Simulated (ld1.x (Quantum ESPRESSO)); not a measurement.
Pseudopotential generation for Sr (Z = 38): PAW, PBEsol, fully relativistic.

| Property | Result |
| --- | --- |
| Element | Sr |
| Generator | ld1.x (Quantum ESPRESSO) 7.5 |
| Type | PAW |
| Functional | PBEsol |
| Relativity | fully relativistic |
| Frozen core | [Kr] |
| Valence charge | 2 |
| Reference configuration | 4d0 5s2 5p0 |
| Partial waves | 5s (bound): rcut 2.60, rcutus 3.20 bohr; 5s channel at 2.75 Ry: rcut 2.60, rcutus 3.20 bohr; 5p (bound, empty): rcut 2.50, rcutus 3.10 bohr; 5p channel at 0.35 Ry: rcut 2.50, rcutus 3.10 bohr; 4d (bound, empty): rcut 2.65, rcutus 3.00 bohr; 4d channel at 0.35 Ry: rcut 2.65, rcutus 3.00 bohr; 4f channel at 0.45 Ry: rcut 2.50, rcutus 2.75 bohr; 4f channel at 2.85 Ry: rcut 2.50, rcutus 2.75 bohr |
| Local potential | all-electron potential smoothed inside 2.45 bohr (lloc = -1) |
| Core correction | Bessel-smoothed model core inside 2.20 bohr |
| Augmentation charge | BESSEL, radius 1.80 bohr |

Open shells are filled in proportion to 2j + 1 (rel_dist='average').

All-electron outer shells of the reference configuration (PBEsol, scalar-relativistic, ld1.x):

```
shell  level (eV)  outermost node (bohr)  outermost maximum (bohr)
   4s      -40.87                   0.59                      1.19
   4p      -22.81                   0.61                      1.33
   5s       -3.54                   1.65                      3.67
   4d       -1.29                   0.65                      2.12
   5p       -1.27                   1.96                      4.83
```

(1) Does the generator finish with these settings?

Answers

(1) No. ld1.x (Quantum ESPRESSO) 7.5 stopped with "new_paw_hamiltonian: negative rho": the spherical valence density built from the smooth waves and the augmentation charge turned negative at some radius.

Cost: the run behind this lasted 0.75 s of wall time on one thread (processor not recorded).
